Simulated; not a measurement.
`C[SiH]([AlH2])[GaH2]` + NH₃ → `C[SiH](N)[GaH2]` + `[AlH3]` at 700 K and 1 bar (cleavage of the Si–Al bond).

Calculated with an electronic-structure code (gas phase, PBE0-D4/def2-TZVP geometries, no zero-point term in ΔE). CCSD(T)/CBS adds triple-zeta CCSD(T) − MP2 to the extrapolated MP2 energy (def2 sets, frozen cores). This one scheme is used for every species. For Ga outer-core shells are correlated without core-valence functions, which leaves a few kJ/mol of doubt a bond. Scalar relativity is left out up to krypton. Each species was taken in one conformer, which may not be the lowest.

| species | CCSD(T)/CBS energy (Eh) | H − E (kJ/mol) | S (J/(mol·K)) |
| --- | --- | --- | --- |
| `C[SiH]([AlH2])[GaH2]` | -2497.87188 | 288.8 | 557.6 |
| NH₃ | -56.50880 | 116.9 | 226.5 |
| `C[SiH](N)[GaH2]` | -2310.60928 | 314.2 | 513.2 |
| `[AlH3]` | -243.78045 | 80.2 | 251.4 |

H − E and S are ideal-gas, rigid-rotor, harmonic terms from PBE0-D4/def2-TZVP, for one conformer and one mirror image of each species. 1 Eh = 2625.50 kJ/mol, R = 8.31446 J/(mol·K).

Problem. By hand: ΔE, ΔH, ΔS and ΔG.

Solution. ΔE = (-2310.60928) + (-243.78045) − (-2497.87188) − (-56.50880) = -0.00905 Eh = -23.8 kJ/mol. Δ(H − E) = 314.2 + 80.2 − 288.8 − 116.9 = -11.3, so ΔH = -35.1 kJ/mol. ΔS = 513.2 + 251.4 − 557.6 − 226.5 = -19.5 J/(mol·K). ΔG = -35.1 − 700 × (-19.5)/1000 = -21.5 kJ/mol.

Problem. By hand: the equilibrium constant, and the temperature at which ΔG would vanish if ΔH and ΔS stayed fixed.

Solution. log₁₀ K = −ΔG/(RT ln 10) = 1.6. ΔG = 0 at ΔH/ΔS = 1800 K, though so small a ΔS makes that figure unsure.

TΔS isn't small against ΔH here. A doubt of 5 kJ/mol in ΔE shifts log₁₀ K by 0.4 here. Other conformers and mirror images would add mixing entropy, several J/(mol·K) or more a flexible species. These are equilibria of isolated gas molecules and say nothing of rates. Largest T1 diagnostic: 0.013 (customary marks: 0.02 for closed shells, 0.045 for open ones).

Wall-clock times of runs on species here (4 to 12 atoms): PBE0-D4/def2-TZVP relaxation (4 runs), 1.1 to 84 s each; PBE0-D4/def2-TZVP vibrational analysis (4 runs), 6 s to 3.1 min each. They ran on 2 to 4 threads of various AMD EPYC and Arm Neoverse processors (where recorded). Some hosts were shared, and the program was a development build.
